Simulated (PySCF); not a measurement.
Compound: [NiH(CO)3]-, C₃HNiO₃ (charge -1 and singlet state).
Bonds: Ni1–C3, Ni1–C5, Ni1–C7, C3–O4, C5–O6, C7–O8. Hydrogens: H2 on Ni1.

The closed-shell ground state was solved at several levels (PySCF, density fitting, gas phase, non-relativistic). Geometry: PBE0-D3(BJ)/def2-SVP; no solvent, vibrations or thermal averaging. The geometry's basis has no diffuse functions, a weakness for an anion. Where the HOMO energy is positive, the finite basis confines the outermost electrons. No diffuse functions stand in pcJ-1 (pcSseg-1 on Ni) and pcSseg-1 (pcSseg-2 on Ni), which bears on an anion's orbital energies.

| level | basis functions | HOMO (eV) | LUMO (eV) | gap (eV) |
| --- | --- | --- | --- | --- |
| PBE0/pcSseg-1 (pcSseg-2 on Ni) | 180 | -0.86 | 4.39 | 5.25 |
| B3LYP/pcSseg-1 (pcSseg-2 on Ni) | 180 | -0.67 | 4.17 | 4.84 |
| PBE/pcSseg-1 (pcSseg-2 on Ni) | 180 | 0.04 | 3.42 | 3.38 |
| PBE/pcJ-1 (pcSseg-1 on Ni) | 217 | 0.09 | 3.47 | 3.38 |

(1) What might CAM-B3LYP/def2-SVPD (171 basis functions) give for the same quantities?

(2) In the pcSseg-1 (pcSseg-2 on Ni) basis, how does the gap go with the fixed share of exact exchange?

Results:

(1) HOMO -2.25 eV, LUMO 4.50 eV, gap 6.75 eV.

(2) PBE (0 %) 3.38 eV; B3LYP (20 %) 4.84 eV; PBE0 (25 %) 5.25 eV. Each rise in the share widens the gap here.

Wall times with 8 atoms in the input: B3LYP/pcSseg-1 Ni:pcSseg-2 NMR shielding, 18 s; PBE0/pcSseg-1 Ni:pcSseg-2 NMR shielding, 28 s; TDDFT CAM-B3LYP/def2-SVPD, 38 s; PBE/pcSseg-1 Ni:pcSseg-2 NMR shielding, 49 s; PBE/pcJ-1 Ni:pcSseg-1 indirect spin-spin coupling, 2.3 min. They ran on one thread of Arm Neoverse V2. Each time covers all that its run computed. The hosts were shared, so the times are rough.
